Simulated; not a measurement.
The mean radii <r> (bohr) of the occupied orbitals of an atom or ion are listed with their occupations. All-electron calculation, Dirac Kohn-Sham, LB94 model potential, spin-unpolarised, spherical densities, finite nucleus; Fermi nuclear charge, rms radius of each element as measured or else 0.836 A^(1/3) + 0.57 fm. Program: a radial shooting solver on a logarithmic mesh with Libxc functionals.

orbital  occ.      <r>
1s1/2       2  0.01432
2s1/2       2  0.05936
2p1/2       2  0.04821
2p3/2       4  0.05804
3s1/2       2   0.1544
3p1/2       2   0.1452
3p3/2       4   0.1629
3d3/2       4   0.1407
3d5/2       6   0.1460
4s1/2       2   0.3378
4p1/2       2   0.3365
4p3/2       4   0.3725
4d3/2       4   0.3708
4d5/2       6   0.3818
4f5/2       6   0.3750
4f7/2       8   0.3806
5s1/2       2   0.7121
5p1/2       2   0.7443
5p3/2       4   0.8257
5d3/2       4   0.9391
5d5/2       6   0.9683
6s1/2       2    1.575
6p1/2       2    1.763
6p3/2       4    1.980

Name the element and its charge. Open shells, if any, fill j = l - 1/2 first.

Answer. Z = 89, actinium, charge +3: Ac3+ in [Rn]. The 1s radius gives Z: for a bare nucleus <r> = (2 gamma + 1)/(2Z) with gamma = sqrt(1 - (Z/c)^2), 0.01416 bohr for Z = 89, and screening makes it slightly larger (0.01432 here). The occupations add up to 86, and the charge is Z minus that.

Cost: the calculation behind this took 0.18 s of wall time on one thread (processor not recorded).
